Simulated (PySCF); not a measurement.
PySCF was given this input:
```python
from pyscf import gto, scf, dft, solvent

mol = gto.Mole()
mol.atom = '''
    N    -0.000889    0.002201    0.110024
    H     0.015877    0.938466   -0.275490
    H     0.812490   -0.488757   -0.240501
    H    -0.822147   -0.465118   -0.254176
'''
mol.basis = 'aug-cc-pvdz'
mol.charge = 0
mol.spin = 0
mol.verbose = 4
mol.build()

mf = dft.RKS(mol)
mf.xc = 'b3lyp'
mf = mf.PCM()
mf.with_solvent.method = 'IEF-PCM'
mf.with_solvent.eps = 4.7113
mf.kernel()
```

Problem. Give the dipole moment at the level B3LYP/aug-cc-pVDZ, IEF-PCM(chloroform) (PySCF).

Solution. 1.79 D

Problem. Give the HOMO energy at the level B3LYP/aug-cc-pVDZ, IEF-PCM(chloroform).

Solution. -7.46 eV

Problem. Predict the total energy from B3LYP/aug-cc-pVDZ, IEF-PCM(chloroform).

Solution. -56.575653 Ha

Problem. What nuclear repulsion energy does B3LYP/aug-cc-pVDZ, IEF-PCM(chloroform) give?

Solution. 11.9448 Eh
